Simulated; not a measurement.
Reaction (SMILES): FC(F)CC(F)(F)F -> [CH2]C(F)F + F[C](F)F (the C-C bond at the site shown breaks; other sites are not compared here)
Geometries: B3LYP-D3(BJ)/def2-TZVP minima from the program, one conformer each, not searched for the lowest.

Quantity: bond dissociation energy (electronic energy difference), in kcal/mol. Valence correlation only, unless marked. Open shells are spin-unrestricted. Spin-orbit coupling is left out. Non-relativistic. Basis-set limits of correlation are two-point, X^-3; Hartree-Fock from the larger set. [CCSD(T)-MP2]/basis is that difference in the basis named.

```json
[
 {"level": "LC-wPBE-D4/def2-TZVPD", "program": "unnamed code + dftd4", "bond dissociation energy (kcal/mol)": "…"},
 {"level": "wB97X-V/def2-TZVPD", "program": "unnamed code", "bond dissociation energy (kcal/mol)": "104.0"},
 {"level": "SCS-MP2/cc-pVDZ", "program": "unnamed code", "bond dissociation energy (kcal/mol)": "104.8"},
 {"level": "RI-MP2/CBS(aug-cc-pVTZ,aug-cc-pVQZ)+[CCSD(T)-MP2]/aug-cc-pVTZ", "program": "unnamed code", "bond dissociation energy (kcal/mol)": "…"}
]
```

Q: Some entries are withheld; supply them.

A: 
- LC-wPBE-D4/def2-TZVPD, bond dissociation energy (kcal/mol): 100.1
- RI-MP2/CBS(aug-cc-pVTZ,aug-cc-pVQZ)+[CCSD(T)-MP2]/aug-cc-pVTZ, bond dissociation energy (kcal/mol): 105.3
